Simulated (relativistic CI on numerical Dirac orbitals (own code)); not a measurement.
Computed by Dirac-Coulomb-Breit CI, orbitals from a KLI potential per configuration, model QED, unscaled Slater integrals (own radial code, finite nucleus).

CI space (outside the closed core 1s2): 2s², 2s2p, 2p², 2p3s, 2p3p, 2s3s, 2s3p, 2s3d, 2s4s, 2s4p, 2s4d, 2s4f, 2s5s, 2s5p, 3s², 2s5d, 2s5f, 2s5g, 3s3p, 3p². Levels of other configurations are missing.

At this charge energies of transitions that change n are usually good to better than 1 %, and those within a shell (Δn = 0) to a few per cent.

Outline of the computed level scheme of Ra LXXXV. Lowest level of each configuration: 2s² ¹S0 at 0.0 eV; 2s2p ³P°0 at 240.3 eV; 2p² ³P0 at 660.5 eV; 2s3s ³S1 at 16606.5 eV; 2s3p ³P°1 at 16713.8 eV; 2p3s ³P°0 at 16897.5 eV; 2p3p ³D1 at 16961.0 eV; 2s3d ³D1 at 17740.3 eV; 2s4s ³S1 at 22240.3 eV.

Some strong electric-dipole decays among the lowest 36 levels: 2s3d ³D2 → 2s2p ³P°1 (3.5e+15 s⁻¹); 2s3d ³D3 → 2s2p ³P°2 (3.4e+15 s⁻¹); 2s3d ¹D2 → 2s2p ¹P°1 (2.7e+15 s⁻¹); 2s3d ³D1 → 2s2p ³P°0 (2.3e+15 s⁻¹); 2p3p ³P0 → 2s2p ³P°1 (1.7e+15 s⁻¹); 2p3p ³P1 → 2s2p ³P°2 (1.4e+15 s⁻¹); 2s3p ¹P°1 → 2s² ¹S0 (1.2e+15 s⁻¹); 2p3p ³D1 → 2s2p ³P°1 (1.1e+15 s⁻¹).

LS names give the leading component of a level, which can be under half, so a name can repeat, a term be missing and a line seem to break the LS rules.

Time and hardware: the calculation behind this needed 1.1 s of wall time on one thread (processor not recorded).
